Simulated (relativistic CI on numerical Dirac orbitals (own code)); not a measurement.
**Pa³⁺: 6p photoemission**

Computed with this model: Dirac-Coulomb-Breit CI, KLI orbitals optimised for each configuration, model QED, multiplet model of photoemission in the sudden approximation, unscaled Slater integrals; configurations [Rn] 5f2 → [Xe] 4f14 5d10 5f2 6s2 6p5; 80 K; Lorentzian 0.8 eV and Gaussian 0.5 eV FWHM. Energies are those of the free ion, without screening or charge transfer. The energies are binding energies and can lie tens of eV above those of solids. S is read from ⟨S²⟩ = S(S + 1).

Computed curve for free ion, scaled to 100 at the maximum (points under 2 are left out and the grid is thinned):

(Energy (eV), Intensity): (41.7, 2.0), (42.0, 2.4), (42.3, 2.8), (42.6, 3.4), (42.9, 4.3), (43.2, 5.5), (43.5, 7.5), (43.8, 11.1), (44.1, 18.2), (44.4, 31.0), (44.7, 44.7), (45.0, 50.6), (45.3, 51.8), (45.6, 59.7), (45.9, 81.7), (46.3, 100.0), (46.6, 84.3), (46.9, 58.7), (47.2, 42.6), (47.5, 35.4), (47.8, 27.5), (48.1, 19.7), (48.4, 15.8), (48.7, 14.2), (49.0, 11.9), (49.3, 9.3), (49.6, 7.4), (49.9, 5.7), (50.2, 4.3), (50.5, 3.5), (50.8, 3.0), (51.1, 2.7), (51.4, 2.5), (51.7, 2.4), (52.0, 2.5), (52.3, 2.6), (52.6, 2.8), (52.9, 3.3), (53.2, 4.0), (53.5, 5.1), (53.8, 7.2), (54.1, 11.4), (54.4, 20.5), (54.7, 36.9), (55.0, 49.8), (55.4, 36.3), (55.7, 22.6), (56.0, 16.5), (56.3, 15.7), (56.6, 19.5), (56.9, 27.2), (57.2, 34.3), (57.5, 31.4), (57.8, 21.3), (58.1, 12.8), (58.4, 7.6), (58.7, 4.9), (59.0, 3.5), (59.3, 2.6), (59.6, 2.1)

The ground state has S = 0.95, and the centroid lies at 49.44 eV.
